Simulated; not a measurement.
A geometry relaxed with PBE0-D3(BJ)/def2-TZVP, charge 0, multiplicity 2:

```xyz
3

Br     1.9536    -0.3824     0.0000
Al    -0.0002     0.7656     0.0000
Br    -1.9534    -0.3832     0.0000
```

### Question
Write the SMILES and the bond lengths and angles.

### Answer
`[Br][Al][Br]`
Bonded distances (Å): Br1–Al2 2.266, Al2–Br3 2.266. Angles (°): Br1–Al2–Br3 119.1.
